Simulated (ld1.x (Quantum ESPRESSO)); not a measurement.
# LDA (PZ) PAW dataset for calcium, fully relativistic all-electron reference.

- Element: Ca
- Generator: ld1.x (Quantum ESPRESSO) 7.5
- Type: PAW
- Functional: LDA (PZ)
- Relativity: fully relativistic
- Frozen core: [Ne]
- Valence charge: 10
- Reference configuration: 3s2 3p6 3d0 4s1 4p1
- Partial waves: 3s (bound): rcut 2.30, rcutus 2.45 bohr; 4s (bound): rcut 2.30, rcutus 2.45 bohr; 3p (bound): rcut 1.75, rcutus 2.10 bohr; 4p (bound): rcut 1.75, rcutus 2.10 bohr; 3d (bound, empty): rcut 2.50, rcutus 3.20 bohr; 3d channel at 0.55 Ry: rcut 2.50, rcutus 3.20 bohr
- Local potential: all-electron potential smoothed inside 2.05 bohr (lloc = -2)
- Core correction: Bessel-smoothed model core, default radius (core density twice the valence density)
- Augmentation charge: BESSEL, radius 1.90 bohr

Open shells are filled in proportion to 2j + 1 (rel_dist='average').

All-electron outer shells of the reference configuration (LDA (PZ), scalar-relativistic, ld1.x):

| shell | level (eV) | outermost node (bohr) | outermost maximum (bohr) |
| --- | --- | --- | --- |
| 2s | -414.52 | 0.10 | 0.30 |
| 2p | -335.98 | – | 0.25 |
| 3s | -48.19 | 0.45 | 0.99 |
| 3p | -29.32 | 0.42 | 1.04 |
| 4s | -4.55 | 1.43 | 3.25 |
| 3d | -3.23 | – | 1.26 |
| 4p | -1.99 | 1.62 | 4.23 |

Calculated quality:

```json
{
  "Configuration tests": "test run stopped at test 5 of 7 (negative rho)"
}
```

The ghost test of this file was not conclusive.

Generation and tests took about 2.8 s on one core of a shared server CPU.
